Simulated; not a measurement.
Reactions of CH$_{9}$BSSi$_{2}$, SMILES `B[SiH2]CS[SiH3]`.

Computed with an electronic-structure code on PBE0-D4/def2-TZVP structures; ΔE is electronic, products minus reactants. CBS: MP2 limit from def2 TZ/QZ plus the TZ coupled-cluster correction, frozen cores. This one scheme is used for every species. Functionals use def2-TZVPP. For Ge outer-core shells are correlated without core-valence functions, which leaves a few kJ/mol of doubt a bond. Scalar relativity is left out up to krypton. Each species was taken in one conformer, which may not be the lowest. Close contacts that the SMILES don't draw, and that count in the energies: F···B 1.87 Å in `B[SiH2]C(B)F`.

```csv
reaction,ωB97M-V (kJ/mol),PBE0-D4 (kJ/mol),r2SCAN-D4 (kJ/mol)
`B[SiH2]CS[SiH3]` + `BC(C)F` → `B[SiH2]C(B)F` + `CCS[SiH3]`,-12,-12,-19
`B[SiH2]CS[SiH3]` + `[OH][GeH2][SiH3]` → `[SiH3][O][GeH2][SiH3]` + `B[SiH2]CS`,-49,-37,-44
`B[SiH2]CS[SiH3]` + `C[SiH](F)S` → `B[SiH2][SiH](C)F` + `[SiH3]SCS`,111,98,102
`B[SiH2]CS[SiH3]` + `N=C(O)S` → `B[SiH2]C(=N)O` + `[SiH3]SCS`,31,36,38
`B[SiH2]CS[SiH3]` + H₂O → `B[SiH2]O` + `CS[SiH3]`,-91,-83,-93
`B[SiH2]CS[SiH3]` + `C=[C](Cl)[AlH][F]` → `[SiH3]SC[SiH2]Cl` + `B[C](=C)[AlH][F]`,-199,-187,-189
`B[SiH2]CS[SiH3]` + `N[SiH2]C(O)F` → `B[SiH2]C(O)F` + `N[SiH2]CS[SiH3]`,0,2,1
`B[SiH2]CS[SiH3]` + `COBF` → `B[SiH2]OBF` + `CCS[SiH3]`,-147,-140,-147
`B[SiH2]CS[SiH3]` + `BO` → `BO[SiH3]` + `B[SiH2]CS`,-26,-14,-22
`B[SiH2]CS[SiH3]` + `C=C1C[SiH2]1` → `C=C1C[SiH]1[SiH3]` + `B[SiH2]CS`,47,36,40
```

Question: Give the CCSD(T)/CBS values in the same order. (Estimate.)

Answer: Computed: -3, -49, 108, 29, -86, -195, -1, -151, -26, 44 kJ/mol.

Largest T1 diagnostic: 0.014, for `B[SiH2]C(B)F`.

Wall-clock times of runs on species here (3 to 14 atoms): PBE0-D4/def2-TZVPP single point (27 runs), 0.2 to 7.5 s each on 2 to 4 threads, plus one NVIDIA H100 GPU for one of the runs; PBE0-D4/def2-TZVP vibrational analysis (21 runs), 0.8 s to 6.6 min each on 2 to 4 threads. They ran on various AMD EPYC, Arm Neoverse and Intel Xeon processors (where recorded). Some hosts and some GPUs were shared, and the program was a development build.
